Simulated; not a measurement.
Values are calculated unless marked as measured or tabulated.
Question: Ionisation of the bohrium ion Bh+, [Rn] 5f14 6d4 7s2, to Bh2+, [Rn] 5f14 6d4 7s1, under several functionals. Scalar-relativistic Kohn-Sham, spin-unpolarised, spherical densities, finite nucleus; a radial shooting solver on a logarithmic mesh with Libxc functionals. The NIST Atomic Spectra Database gives 17.5 eV (semi-empirical). Rank these functionals by the error of their Delta-SCF ionisation energy: LDA (Slater exchange, VWN5 correlation); revPBE; exchange-only LDA; B86b exchange with PBE correlation; RPBE.

Answer: From best to worst: exchange-only LDA 17.952 eV (+0.452); RPBE 18.708 eV (+1.208); revPBE 18.730 eV (+1.230); B86b exchange with PBE correlation 18.850 eV (+1.350); LDA (Slater exchange, VWN5 correlation) 19.136 eV (+1.636). Spin polarisation and multiplet splitting are left out, so open shells lie too high by an amount that depends on their filling. Spin-orbit splitting is averaged out at the scalar-relativistic level.

Beside tabulated values, note that spin-unpolarised runs miss the spin-polarisation part of the exchange energy of open shells, and scalar-relativistic runs lack spin-orbit coupling.

Time and hardware: 10 timed runs behind this took 0.27 to 0.37 s of wall time each (median 0.34 s), on one thread (processor not recorded).
